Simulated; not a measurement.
Values are calculated unless marked as measured or tabulated.
Th2+, 88 electrons, occupied as [Rn] 5f1 6d1. Level of theory: Dirac Kohn-Sham, LDA (Slater exchange, Perdew-Wang correlation), spin-unpolarised, spherical densities, finite nucleus; open shells fill j = l - 1/2 first; Fermi nuclear charge, rms radius 5.7848 fm (a radial shooting solver on a logarithmic mesh with Libxc functionals).

Unscreened Slater integrals over Kohn-Sham orbitals (cm^-1). Large and small components are both included. Empty in this configuration: 6d5/2.

\begin{tabular}{lr}
integral & value \\ \hline
F0(5f5/2,5f5/2) & 122860 \\
F2(5f5/2,5f5/2) & 59271 \\
F4(5f5/2,5f5/2) & 37943 \\
F0(5f5/2,6d3/2) & 83530 \\
F2(5f5/2,6d3/2) & 31923 \\
G1(5f5/2,6d3/2) & 24473 \\
G3(5f5/2,6d3/2) & 17154 \\
F0(5f5/2,6p3/2) & 107930 \\
F2(5f5/2,6p3/2) & 50461 \\
G2(5f5/2,6p3/2) & 37871 \\
G4(5f5/2,6p3/2) & 27151 \\
F0(5f5/2,6p1/2) & 116620 \\
G2(5f5/2,6p1/2) & 46065 \\
F0(5f5/2,6d5/2) & 81168 \\
F2(5f5/2,6d5/2) & 30148 \\
F4(5f5/2,6d5/2) & 17051 \\
G1(5f5/2,6d5/2) & 22089 \\
G3(5f5/2,6d5/2) & 15674 \\
G5(5f5/2,6d5/2) & 11564 \\
F0(6d3/2,6d3/2) & 70339 \\
F2(6d3/2,6d3/2) & 37681 \\
F0(6d3/2,6p3/2) & 80796 \\
F2(6d3/2,6p3/2) & 39414 \\
G1(6d3/2,6p3/2) & 44496 \\
G3(6d3/2,6p3/2) & 27863 \\
F0(6d3/2,6p1/2) & 83231 \\
G1(6d3/2,6p1/2) & 35516 \\
F0(6d3/2,6d5/2) & 69086 \\
F2(6d3/2,6d5/2) & 36991 \\
G2(6d3/2,6d5/2) & 36927 \\
G4(6d3/2,6d5/2) & 24714 \\
F0(6p3/2,6p3/2) & 100380 \\
F2(6p3/2,6p3/2) & 54900 \\
F0(6p3/2,6p1/2) & 106130 \\
G2(6p3/2,6p1/2) & 55122 \\
F0(6p3/2,6d5/2) & 78722 \\
F2(6p3/2,6d5/2) & 37509 \\
G1(6p3/2,6d5/2) & 40736 \\
G3(6p3/2,6d5/2) & 25591 \\
F0(6p1/2,6p1/2) & 113500 \\
F0(6p1/2,6d5/2) & 80909 \\
G3(6p1/2,6d5/2) & 20158 \\
F0(6d5/2,6d5/2) & 67917 \\
F2(6d5/2,6d5/2) & 36431 \\
F4(6d5/2,6d5/2) & 24382 \\
\end{tabular}

The run behind this took 0.19 s of wall time on one thread (processor not recorded).
